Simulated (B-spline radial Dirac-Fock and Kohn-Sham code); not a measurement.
## Scattering functions of Ru⁵⁺

System: the Ru⁵⁺ ion in the configuration 1s2 2s2 2p6 3s2 3p6 3d10 4s2 4p6 4d3, inside a Watson sphere of charge -5 and radius 2 Å (a model of the Madelung potential; inside it an electron's potential energy is raised by 36.0 eV).

Model: configuration-average Dirac-Fock orbitals. Program: a radial atomic solver. f₀ is the Fourier transform of the spherical electron density, S the Waller-Hartree incoherent function, and s = sin θ/λ. The electron scattering factor follows from the Mott-Bethe formula f_e = 0.023934 Å⁻¹·(Z − f₀)/s².

```
s (Å⁻¹)      f₀       S  f_e (Å)
      0  39.000   0.000        –
   0.05  38.642   0.366   51.292
    0.1  37.616   1.375   15.279
   0.15  36.049   2.812    8.458
    0.2  34.117   4.438    5.913
   0.25  32.005   6.082    4.593
    0.3  29.874   7.658    3.756
   0.35  27.844   9.145    3.157
    0.4  25.985  10.546    2.695
   0.45  24.328  11.870    2.325
    0.5  22.872  13.116    2.023
    0.6  20.471  15.352    1.564
    0.7  18.548  17.243    1.243
    0.8  16.890  18.844    1.014
    0.9  15.370  20.247    0.846
      1  13.942  21.517    0.719
    1.1  12.605  22.690    0.621
    1.2  11.380  23.781    0.542
    1.4   9.328  25.729    0.423
    1.6   7.830  27.388    0.338
    1.8   6.800  28.789    0.275
      2   6.102  29.970    0.227
    2.5   5.044  32.206    0.149
      3   4.246  33.774    0.106
    3.5   3.495  34.914    0.079
      4   2.838  35.743    0.062
      5   1.932  36.783    0.040
      6   1.468  37.375    0.028
```

f₀ starts at the number of electrons, 39, and has fallen to half at s ≈ 0.65 Å⁻¹. The sum of ⟨r²⟩ over the electrons is 19.63 bohr². For an ion f_e diverges as s goes to zero, because of the net charge.

Values without a named source are computed, but for edge energies of neutral atoms, which are taken from tables.
